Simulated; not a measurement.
Consider the atomization: `F[C@@H]1CO[C@@H](F)C1` → 4 C• + 2 F• + 6 H• + O•.

Gas-phase electronic energies from the program, PBE0-D4/def2-TZVP geometries. CCSD(T)/CBS adds triple-zeta CCSD(T) − MP2 to the extrapolated MP2 energy (def2 sets, frozen cores). This one scheme is used for every species, atoms too. For atomizations the MP2-based limit and the directly extrapolated one differ by several kJ/mol either way, and by 10 to 25 for some Ge, Se and Sn compounds, so smaller differences from it don't rank the levels. DFT in def2-TZVPP. Open shells (•) are unrestricted, without spin–orbit coupling. Spin–orbit coupling would lower the free atoms: a little for C, F, O.

`F[C@@H]1CO[C@@H](F)C1`:

Cartesian coordinates in Å:
```
F -0.197 1.126 1.828
C -0.411 0.902 0.476
C -1.243 -0.349 0.288
O -0.299 -1.410 0.215
C 0.797 -0.951 -0.474
F 0.612 -1.146 -1.839
C 0.907 0.547 -0.203
H -0.888 1.798 0.075
H -1.908 -0.535 1.130
H -1.826 -0.291 -0.638
H 1.663 -1.553 -0.193
H 1.060 1.088 -1.136
H 1.733 0.776 0.471
```

CCSD(T)/CBS gives +5399.8 kJ/mol.

Another level gave +5419.3 kJ/mol. Which?
A. revPBE-D4/def2-TZVPP
B. CCSD/def2-TZVPP
C. r2SCANh-D4/def2-TZVPP
D. BLYP/def2-TZVPP

A. revPBE-D4 5419.3, BLYP 5341.6, r2SCANh-D4 5385.3, CCSD/def2-TZVPP 5171.5 kJ/mol.

What do rigid-rotor, harmonic-oscillator terms from PBE0-D4/def2-TZVP frequencies (298.15 K, 1 bar) make of the CCSD(T)/CBS value? (Estimate.)

The program gave: ΔZPE = -268.1 kJ/mol, ΔH = +5194.0 kJ/mol, ΔS = 1471 J/(mol·K), ΔG = +4755.4 kJ/mol. Open shells count their whole term as degenerate.

Largest T1 diagnostic among the species: 0.012.

At CCSD(T), def2-SVP lies −241.8 kJ/mol from the extrapolated value and def2-TZVPP −135.9 kJ/mol: correlation converges slowly with the basis, and small sets miss more of it in the bonded molecule than in its fragments. From PBE to PBE0 (25 % exact exchange), in def2-TZVPP and without D4, ΔE moves by −130.4 kJ/mol: exact exchange takes away binding that semilocal exchange gives to molecules. In def2-TZVPP, CCSD(T) changes the Hartree–Fock value by +1402.1 kJ/mol (the triples alone add +92.3 kJ/mol) and MP2 changes it by +1545.6 kJ/mol; breaking electron pairs costs correlation energy, which Hartree–Fock lacks.

Wall-clock times of runs on species here (13 atoms): revPBE-D4/def2-TZVPP single point, 3.3 s; PBE-D4/def2-TZVPP single point, 4.1 s; r2SCANh-D4/def2-TZVPP single point, 6.5 s; CCSD(T)/def2-SVP single point, 15 s; PBE0-D4/def2-TZVP vibrational analysis, 5.1 min; CCSD(T)/def2-TZVPP single point, 12 min. They ran on 4 threads of Intel Xeon Platinum 8259CL. The hosts were shared with other jobs. The program was a development build.
